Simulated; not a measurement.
`CO[SiH](N)S` + NH₃ → `CO[SiH](N)N` + H₂S  (ligand exchange at the Si–S bond)

Computed with an electronic-structure code on PBE0-D4/def2-TZVP structures; ΔE is electronic, products minus reactants. CBS: MP2 limit from def2 TZ/QZ plus the TZ coupled-cluster correction, frozen cores. This one scheme is used for every species. Functionals use def2-TZVPP. B3LYP here is the variant with VWN-RPA as its local correlation; programs differ in this. Each species was taken in one conformer, which may not be the lowest.

`CO[SiH](N)S`:

Cartesian coordinates in Å:
```
C -1.351 -1.307 -0.895
O -0.216 -1.053 -0.098
Si 0.465 0.429 0.061
N 1.903 0.413 0.961
S -0.994 1.616 1.077
H -1.235 -0.899 -1.905
H -2.254 -0.878 -0.449
H -1.479 -2.388 -0.970
H 0.778 0.969 -1.286
H 2.765 0.097 0.548
H 1.882 0.261 1.956
H -0.263 2.740 1.000
```

NH₃:

```xyz
4

N    -0.059    0.231    0.150
H     0.874   -0.113    0.340
H    -0.702   -0.525    0.354
H    -0.114    0.407   -0.845
```

`CO[SiH](N)N`:

Cartesian coordinates in Å:
```
C -0.593 -0.339 -1.802
O -0.955 -0.758 -0.510
Si -0.184 -0.278 0.859
N -0.353 1.423 0.952
N 1.494 -0.559 0.983
H -0.577 0.754 -1.887
H 0.396 -0.720 -2.082
H -1.326 -0.732 -2.510
H -0.833 -1.112 1.899
H -1.238 1.854 0.739
H 0.146 1.939 1.657
H 2.164 -0.008 0.473
H 1.857 -1.464 1.230
```

H₂S:

Z-matrix (Å, degrees):
```
S
H 1 1.341
H 1 1.341 2 92.3
```

Problem. Is it downhill or uphill in electronic energy at CCSD(T)/CBS, and by how much? (An estimate is asked.)

Solution. The program gave: Nearly level: ΔE = -1.2 kJ/mol.

Problem. What do these levels give: PBE0-D4, B3LYP-D4, ωB97X-V, r2SCAN, PBE0, B3LYP, HF/def2-TZVPP, CCSD/def2-TZVPP, CCSD(T)/def2-TZVPP, HF/def2-QZVPP, MP2/def2-QZVPP, MP2/CBS(def2)? (An estimate is asked.)

Solution. Computed: PBE0-D4 4.3, B3LYP-D4 -2.5, ωB97X-V -2.2, r2SCAN 1.0, PBE0 3.0, B3LYP -5.1, HF/def2-TZVPP -11.9, CCSD/def2-TZVPP -6.5, CCSD(T)/def2-TZVPP -4.0, HF/def2-QZVPP -12.6, MP2/def2-QZVPP 0.7, MP2/CBS(def2) 2.1 kJ/mol.

Largest T1 diagnostic among the species: 0.011.

In def2-TZVPP, CCSD(T) changes the Hartree–Fock value by +7.9 kJ/mol (the triples alone add +2.5 kJ/mol) and MP2 changes it by +11.2 kJ/mol.

Wall times of runs on species here (3 to 13 atoms): PBE0-D4/def2-TZVPP single point (4 runs), 0.25 to 15 s each on 2 to 4 threads, plus one NVIDIA H100 GPU for one of the runs; wB97X-V/def2-TZVPP single point (4 runs), 0.45 to 15 s each on 2 to 4 threads, plus one NVIDIA H100 GPU for one of the runs; PBE0-D4/def2-TZVP relaxation (4 runs), 0.6 to 76 s each on 2 to 4 threads, plus one NVIDIA H100 GPU for one of the runs; MP2/def2-QZVPP single point (2 runs), 8.5 to 20 s each on 2 to 4 threads, plus one NVIDIA H100 GPU for one of the runs. They ran on AMD EPYC 7R13 or AMD EPYC 9R45 (where recorded). Some hosts and some GPUs were shared, so the times are rough. The program was a development build.
